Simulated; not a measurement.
W, 74 electrons, occupied as [Xe] 4f14 5d4 6s2. Calculated with a radial shooting solver on a logarithmic mesh with Libxc functionals: Dirac Kohn-Sham, HCTH/407, spin-unpolarised, spherical densities, finite nucleus; open shells fill j = l - 1/2 first; Fermi nuclear charge, rms radius 5.3658 fm.

Unscreened Slater integrals over Kohn-Sham orbitals (hartree). Large and small components are both included. Empty in this configuration: 5d5/2.

integral             value
F0(5d3/2,5d3/2)    0.45475
F2(5d3/2,5d3/2)    0.22601
F0(5d3/2,6s1/2)    0.32955
G2(5d3/2,6s1/2)   0.093504
F0(5d3/2,4f7/2)    0.60578
F2(5d3/2,4f7/2)    0.13178
G3(5d3/2,4f7/2)   0.043613
G5(5d3/2,4f7/2)   0.033746
F0(5d3/2,4f5/2)    0.60661
F2(5d3/2,4f5/2)    0.12972
G1(5d3/2,4f5/2)   0.049049
G3(5d3/2,4f5/2)   0.042216
F0(5d3/2,5d5/2)    0.44366
F2(5d3/2,5d5/2)    0.21956
G2(5d3/2,5d5/2)    0.21931
G4(5d3/2,5d5/2)    0.14156
F0(6s1/2,6s1/2)    0.28097
F0(6s1/2,4f7/2)    0.37255
G3(6s1/2,4f7/2)  0.0096864
F0(6s1/2,4f5/2)    0.37280
G3(6s1/2,4f5/2)  0.0094965
F0(6s1/2,5d5/2)    0.32554
G2(6s1/2,5d5/2)   0.099711
F0(4f7/2,4f7/2)     1.5163
F2(4f7/2,4f7/2)    0.73197
F4(4f7/2,4f7/2)    0.46159
F6(4f7/2,4f7/2)    0.33276
F0(4f7/2,4f5/2)     1.5278
F2(4f7/2,4f5/2)    0.73772
F4(4f7/2,4f5/2)    0.46526
G2(4f7/2,4f5/2)    0.73486
G4(4f7/2,4f5/2)    0.46354
G6(4f7/2,4f5/2)    0.33421
F0(4f7/2,5d5/2)    0.58129
F2(4f7/2,5d5/2)    0.12096
F4(4f7/2,5d5/2)   0.055080
G1(4f7/2,5d5/2)   0.045189
G3(4f7/2,5d5/2)   0.038911
G5(4f7/2,5d5/2)   0.030194
F0(4f5/2,4f5/2)     1.5396
F2(4f5/2,4f5/2)    0.74372
F4(4f5/2,4f5/2)    0.46912
F0(4f5/2,5d5/2)    0.58204
F2(4f5/2,5d5/2)    0.11902
F4(4f5/2,5d5/2)   0.053814
G1(4f5/2,5d5/2)   0.043183
G3(4f5/2,5d5/2)   0.037566
G5(4f5/2,5d5/2)   0.029234
F0(5d5/2,5d5/2)    0.43327
F2(5d5/2,5d5/2)    0.21395
F4(5d5/2,5d5/2)    0.13786

The calculation behind this took 0.19 s (wall time) on one thread of Arm Neoverse V2. The host was shared with other jobs, which can slow a run.
